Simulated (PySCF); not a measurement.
Molecule: SMILES C([SiH2]F)[SiH3], CH7FSi2.

Atom-mapped SMILES (the numbers label the heavy atoms): `[F:1][SiH2:2][CH2:3][SiH3:4]` (H(Xn): hydrogen on atom n).

Spin–spin couplings on one PBE0-D3(BJ)/def2-SVP geometry, PySCF, gas phase, non-relativistic, equivalent pairs averaged (spin–dipole term only in couplings to heteroatoms); isotopes ²⁹Si, ¹H, ¹⁹F, ¹³C; basis pcJ-1.

Q: How do the couplings (Hz) change with the functional? Times are CPU seconds on 1 thread of an Arm Neoverse V1, shared host.

A: 
```tsv
functional	functions	¹J(Si2,H(Si2))	¹J(Si4,H(Si4))	¹J(F1,Si2)	¹J(C3,H(C3))	¹J(Si2,C3)	¹J(C3,Si4)	²J(F1,H(Si2))	core-s
HF	186	-275.7	-249.8	194.6	146.3	-94.1	-81.5	67.5	17
LDA	186	-200.3	-174.3	442.2	99.6	-29.7	-23.1	30.9	12
PBE	186	-218.8	-193.1	438.5	116.0	-39.8	-32.1	37.6	18
KT2	186	-247.4	-220.4	420.6	122.6	-34.3	-28.4	37.2	19
B3LYP	186	-243.3	-215.2	394.9	126.2	-51.2	-41.8	45.6	29
PBE0	186	-227.3	-200.8	376.4	118.7	-49.2	-40.3	43.7	21
B97-2	186	-237.2	-212.1	362.1	113.0	-57.4	-49.0	40.9	22
BHandHLYP	186	-256.1	-227.2	322.2	134.0	-64.3	-53.3	55.5	24
CAM-B3LYP	186	-240.2	-210.9	369.5	123.3	-52.8	-42.9	46.0	30
```
